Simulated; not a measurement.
Reactions of C2H8GaN, SMILES `C[NH][GaH][CH3]`.

Gas-phase electronic energies from the program, PBE0-D4/def2-TZVP geometries. CCSD(T)/CBS adds triple-zeta CCSD(T) − MP2 to the extrapolated MP2 energy (def2 sets, frozen cores). This one scheme is used for every species. DFT in def2-TZVPP. B3LYP here is the variant with VWN-RPA as its local correlation; programs differ in this. Triplets are unrestricted, without spin–orbit coupling. Elements past krypton have def2 core potentials. For Br, Ga, Ge, In outer-core shells are correlated without core-valence functions, which leaves a few kJ/mol of doubt a bond. Scalar relativity is left out up to krypton. Each species was taken in one conformer, which may not be the lowest.

| reaction | HF/CBS(def2) (kJ/mol) | B3LYP-D4 (kJ/mol) | PBE-D4 (kJ/mol) | PBE0-D4 (kJ/mol) | CCSD(T)/CBS(def2) (kJ/mol) |
| --- | --- | --- | --- | --- | --- |
| `C[NH][GaH][CH3]` → `CC[NH][GaH2]` | 17 | 23 | 23 | 23 | 27 |
| `C[NH][GaH][CH3]` + `NB(F)S` → `CNB(F)S` + `C[NH][GaH2]` | 55 | 62 | 63 | 64 | 70 |
| `C[NH][GaH][CH3]` → `[CH2]` (triplet) + `[CH3][GaH][NH2]` | 248 | 391 | 405 | 394 | 394 |
| `C[NH][GaH][CH3]` + fluoromethane → `C[NH][GaH][CH2]F` + CH₄ | 19 | 9 | 8 | 12 | 14 |
| `C[NH][GaH][CH3]` + `[NH2][Ge][OH]` → `C[O][Ge][NH2]` + `[CH3][GaH][NH2]` | 2 | 7 | 10 | 10 | 9 |
| `C[NH][GaH][CH3]` → `C[CH2][GaH][NH2]` | -24 | -23 | -23 | -25 | -29 |
| `C[NH][GaH][CH3]` → `C[N](C)[GaH2]` | 56 | 55 | 55 | 57 | 62 |
| `C[NH][GaH][CH3]` + `[GeH3][Br]` → `[CH3][GeH2][Br]` + `C[NH][GaH2]` | -9 | -6 | -6 | -6 | -5 |
| `C[NH][GaH][CH3]` → `[CH3][GaH2]` + `C=N` | 146 | 174 | 184 | 192 | 185 |
| `C[NH][GaH][CH3]` + `[OH][In]([OH])[O][SiH3]` → `C[O][In]([OH])[O][SiH3]` + `[CH3][GaH][NH2]` | 13 | 18 | 22 | 22 | 22 |

Largest T1 diagnostic: 0.016, for `[OH][In]([OH])[O][SiH3]`.

Wall times of runs on species here (3 to 13 atoms): PBE-D4/def2-TZVPP single point (20 runs), 0.3 to 9 s each; PBE0-D4/def2-TZVP vibrational analysis (17 runs), 1.7 s to 5.7 min each. They ran on 2 to 4 threads of various AMD EPYC, Arm Neoverse and Intel Xeon processors (where recorded). Some hosts were shared, so the times are rough. The program was a development build.
